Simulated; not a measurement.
Results of a calculation; reference values are marked as such.
Species: Og I. Configuration: [Rn] 5f14 6d10 7s2 7p6 (a chosen configuration; the ground configuration is not known). Code: a radial shooting solver on a logarithmic mesh with Libxc functionals. Model: Dirac Kohn-Sham, BLYP, spin-unpolarised, spherical densities, finite nucleus; Fermi nuclear charge, rms radius 6.14 fm (estimated from 0.836 A^(1/3) + 0.57 fm).

X-ray form factor f0, the Fourier transform of the density (f0(0) = 118):

sin(theta)/lambda (1/angstrom)  f0 (electrons)
0.05                                   116.254
0.1                                    111.850
0.15                                   106.306
0.2                                    100.617
0.25                                    95.170
0.3                                     90.065
0.4                                     80.920
0.5                                     73.097
0.6                                     66.416
0.8                                     55.735
1                                       47.720
1.25                                    40.368
1.5                                     35.005
2                                       27.210

Cost: the calculation behind this took 0.22 s on one thread (processor not recorded).
